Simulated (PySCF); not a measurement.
# A survey of $^{17}$O NMR shifts

Method: coordinates at the GFN2-xTB level, NMR shieldings at PBE0/pcSseg-1/GIAO, in PySCF (one averaged value for each set of equivalent atoms, single conformer, relativity neglected, in vacuum).

Shieldings were converted by a linear fit to measured shifts: $^{17}$O (scatter 10.7 ppm rms, 12.2 ppm with the 3 outliers that the fit left out vs liquid water, solution or neat liquid). Occasional misses reach two or three times the rms, and more in compound classes unlike the fitted ones.

(1) Give the $^{17}$O shifts of `C[C@@](F)(CF)C(=O)F`, `O=C[C@@H]1CC=CS1`.

(2) Match the shifts 614.9, 360.3, 248.0, 112.9, 49.6, -0.4 ppm to `OC1(C(F)(F)F)CC1`, `C[Si](C)(C)CS(=O)(=O)Cl`, `C#C[P@@H](=O)C#CP(C)CC`, `C[C@@H]1C=C(C#N)CN1C=O`, `O=C[C@@H](F)[C@H]1C=CSSC1`, `CCc1cc(OC)pcp1`.

## Answers

(1) 
```tsv
compound	environment	δ (ppm)
C[C@@](F)(CF)C(=O)F	carbonyl oxygen	381.9
O=C[C@@H]1CC=CS1	aldehyde oxygen	524.2
```

(2) 614.9: O=C[C@@H](F)[C@H]1C=CSSC1 (aldehyde oxygen); 360.3: C[C@@H]1C=C(C#N)CN1C=O (amide-type carbonyl oxygen); 248.0: C[Si](C)(C)CS(=O)(=O)Cl (S=O oxygen); 112.9: CCc1cc(OC)pcp1 (ether oxygen); 49.6: C#C[P@@H](=O)C#CP(C)CC (P=O oxygen); -0.4: OC1(C(F)(F)F)CC1 (alcohol oxygen).

Timing: 8 timed runs behind this (PBE0/pcSseg-1 NMR shielding; inputs of 13 to 20 atoms) took 17 s to 3.2 min of wall time each (median 52 s), on one thread of various Arm Neoverse and Intel Xeon processors (where recorded). Some hosts were shared with other jobs, which can slow a run.
